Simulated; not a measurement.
Task: Spin polarisation of the 3p4 shell in Cl+. Start: [Ne] 3s2 3p(up 2, down 2); electrons of 3p are moved from spin down to spin up, other shells keep equal spins. Calculated with a radial shooting solver on a logarithmic mesh with Libxc functionals: non-relativistic Kohn-Sham, r2SCAN, spin-polarised, spherical densities, point nucleus; meta-GGA in the generalised Kohn-Sham scheme. Estimate the energy gained and the exchange splitting at a moment of 2 Bohr magnetons.

Result: At moment 2 the spin-polarisation energy is -1.379 eV and the 3p exchange splitting 2.776 eV, that is 1.388 eV per Bohr magneton; E = -I m^2/4 would give I = 1.379 eV.

Two timed runs behind this took 0.1 s of wall time each, on one thread (processor not recorded).
